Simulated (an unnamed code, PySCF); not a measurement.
C3H5Cl2FSi (SMILES C=CC[Si](F)(Cl)Cl), singlet, at a GFN2-xTB geometry, with bond 8-1 at 2.4 times its length. Base run: CASSCF(6,4)/STO-3G (PySCF).

Here is a job for PySCF.
```python
from pyscf import gto, scf, mcscf
import numpy

mol = gto.Mole()
mol.atom = '''
    C     2.781990   -1.315428   -1.004807
    C     1.621812   -0.846135   -1.422288
    C     1.095598    0.516132   -1.089997
    Si   -0.365054    0.463078    0.129184
    F    -0.835367    1.994534    0.349529
    Cl   -1.960829   -0.494661   -0.608694
    Cl    0.162420   -0.223128    1.932810
    H     4.370135    0.098728    0.467329
    H     3.121413   -2.303965   -1.260194
    H     0.971114   -1.456960   -2.033272
    H     1.899147    1.121506   -0.666562
    H     0.770216    1.006712   -2.010311
'''
mol.basis = 'sto-3g'
mol.charge = 0
mol.spin = 0
mol.verbose = 3
mol.build()

mf = scf.RHF(mol)
mf.kernel()
mc = mcscf.CASSCF(mf, 4, 6)
mc.fix_spin_(ss=0.0)
mc.kernel()
occ = numpy.linalg.eigvalsh(mc.fcisolver.make_rdm1(mc.ci, mc.ncas, mc.nelecas))[::-1]
ss = mc.fcisolver.spin_square(mc.ci, mc.ncas, mc.nelecas)[0]
print('natural occupations', occ.round(4), ' <S^2>', round(ss, 4))
```

Programs used: unnamed code, PySCF; a row that names a program was run with it.

Each row names what was changed in the base input (with any setting that the change needs).

| change | ΔE vs base (mEh) | natural occupations | <S^2> of the state | outcome |
|---|---|---|---|---|
| base | 0.000 | 2.00 2.00 1.32 0.68 | 0.00 | converged |
| active space = 4 electrons, 3 orbitals | - | - | - | not converged |
| fix_spin_ = off | 0.000 | 2.00 2.00 1.32 0.68 | 0.00 | converged |
| active space = 10 electrons, 8 orbitals | -63.580 | 2.00 2.00 1.98 1.87 1.32 0.68 0.13 0.02 | 0.00 | converged |
| correction = SC-NEVPT2 | -212.7 | 2.00 2.00 1.32 0.68 | 0.00 | converged |
| solver = newton | -0.013 | 2.00 2.00 1.32 0.68 | 0.00 | converged |
| active space = 6 electrons, 5 orbitals | ___ | ___ | 0.00 | converged |
| conv_tol = 1e-5 | 0.037 | 2.00 2.00 1.32 0.68 | 0.00 | converged |
| code = unnamed; correction = SC-NEVPT2, all electrons | ___ | - | - | converged |
| code = unnamed | 0.013 | - | - | converged |
| active space = 8 electrons, 7 orbitals | ___ | ___ | 0.00 | converged |

Complete the blanks.


- active space = 6 electrons, 5 orbitals, ΔE vs base (mEh): -48.993
- active space = 6 electrons, 5 orbitals, natural occupations: 2.00 1.87 1.32 0.68 0.13
- code = unnamed; correction = SC-NEVPT2, all electrons, ΔE vs base (mEh): -210.6
- active space = 8 electrons, 7 orbitals, ΔE vs base (mEh): -56.664
- active space = 8 electrons, 7 orbitals, natural occupations: 2.00 1.99 1.87 1.32 0.68 0.13 0.01

Active orbitals are taken around the Fermi level unless the row says otherwise; CASSCF can end in different local minima, and two programs can end on different orbitals. State-averaged rows give the lowest state.

The unnamed code warned in this series: the state or the total is in doubt.
